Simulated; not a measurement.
# What each rung costs, and what it gives

The pair of Cl⁻ (SMILES [Cl-], atom 1) and C₂H₆O (SMILES CCO, atoms 2–10), both closed shells, in one local arrangement (a lower one may exist), relaxed at PBE0-D4/def2-TZVPD:

```
10
angstrom
Cl 1.6894 2.4743 0.3343
C 0.3609 -1.0196 -0.1246
C -0.7613 0.0004 -0.2192
O -0.8263 0.8360 0.8998
H 0.3787 -1.6696 -1.0078
H 0.2363 -1.6434 0.7660
H 1.3163 -0.4943 -0.0519
H -1.7300 -0.5119 -0.3002
H -0.6263 0.5915 -1.1380
H -0.0377 1.4367 0.8417
```

Interaction energies are counterpoise-corrected; the time is that of the whole pair.

Basis: as named in each row; cores frozen in the correlated methods. B3LYP uses VWN-RPA correlation. Extrapolation: Hartree–Fock as exp(−7.88 √X), correlation as X^−2.97.

Times are rough, for one single point on 4 threads of a shared host (AMD EPYC 9R45).

The estimate by CCSD(T) at an estimated basis limit (MP2 extrapolated from triple and quadruple zeta, plus CCSD(T) − MP2 in triple zeta) is -77.0 kJ/mol.

```csv
method,basis,time (s),interaction energy (kJ/mol),method less estimate
HF,STO-3G,under 1,-51.7,25.3
PBE-D4,STO-3G,under 1,-93.7,-16.7
SPW92,def2-SVP,under 1,-113.1,-36.1
B3LYP-D4,6-31G,under 1,-86.1,-9.2
PBE-D4,def2-SVP,under 1,-96.8,-19.9
PBE0-D4,def2-SVP,under 1,-93.8,-16.8
PBE-D4,def2-TZVPPD,under 1,-82.5,-5.5
revPBE-D4,def2-TZVPPD,under 1,-82.1,-5.1
BLYP-D4,def2-TZVPPD,under 1,-78.8,-1.9
wB97M-V,def2-SVP,under 1,-88.6,-11.7
CCSD(T),def2-SVP,under 1,-74.3,2.7
PBE0-D4,def2-TZVPPD,1,-80.6,-3.6
B3LYP-D4,def2-TZVPPD,1,-78.5,-1.5
HSE06-D4,def2-TZVPPD,1,-80.4,-3.4
r2SCAN-D4,def2-TZVPPD,1,-80.6,-3.6
B2PLYP,def2-TZVPPD,2,-70.9,6.0
wB97X-V,def2-TZVPPD,2,-76.2,0.8
B97M-V,def2-TZVPPD,2,-76.3,0.6
wB97M-V,def2-TZVPPD,2,-76.2,0.7
MP2,def2-QZVPPD,8,-77.3,-0.3
CCSD(T),def2-TZVPPD,40,-72.9,4.1
```

T1 diagnostic: at most 0.010.
